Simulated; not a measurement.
Start from `N=[C](O)[GeH3]` and change one atom or group to get `N=[C](N)[GeH3]`.

PBE0-D4/def2-TZVP geometries, multiplicity 1. Each molecule was computed in one conformer, which needn't be the lowest.

Scalar relativity is left out up to krypton.

```tsv
property	`N=[C](O)[GeH3]`
LUMO energy (ωB97M-V/def2-TZVPP) / eV	2.00
HOMO–LUMO gap (PBE0/def2-TZVPP) / eV	7.61
LUMO energy (B3LYP/def2-TZVPP) / eV	-0.40
HOMO energy (B3LYP/def2-TZVPP) / eV	-7.55
size of the dipole moment (PBE/def2-TZVPP) / D	0.83
size of the dipole moment (B3LYP/def2-TZVPP) / D	1.00
```

What does the change do to each property? (Best estimate.)

Computed: 
| property | `N=[C](N)[GeH3]` | shift |
| --- | --- | --- |
| LUMO energy (ωB97M-V/def2-TZVPP) / eV | 2.08 | 0.08 |
| HOMO–LUMO gap (PBE0/def2-TZVPP) / eV | 7.38 | -0.23 |
| LUMO energy (B3LYP/def2-TZVPP) / eV | -0.02 | 0.38 |
| HOMO energy (B3LYP/def2-TZVPP) / eV | -6.93 | 0.62 |
| size of the dipole moment (PBE/def2-TZVPP) / D | 3.17 | 2.34 |
| size of the dipole moment (B3LYP/def2-TZVPP) / D | 3.20 | 2.20 |

With PBE0 the HOMO rises by 0.60 eV and the LUMO rises by 0.38 eV, so the gap narrows by about 0.22 eV. PBE moves the HOMO by 0.52 eV and ωB97M-V by 0.62 eV. Dipoles are sizes alone; their direction can turn.

B3LYP here is the variant with VWN-RPA as its local correlation; programs differ in this.

Positive LUMOs are unbound, so they and the gaps depend on the basis.

Wall times of runs on species here (9 to 10 atoms): PBE0-D4/def2-TZVPP single point (2 runs), 2.3 to 2.6 s each; wB97M-V/def2-TZVPP single point (2 runs), 8.5 to 10 s each; PBE0-D4/def2-TZVP relaxation (2 runs), 17 to 34 s each. They ran on 4 threads of Arm Neoverse V1. The hosts were shared, so the times are rough. The program was a development build.
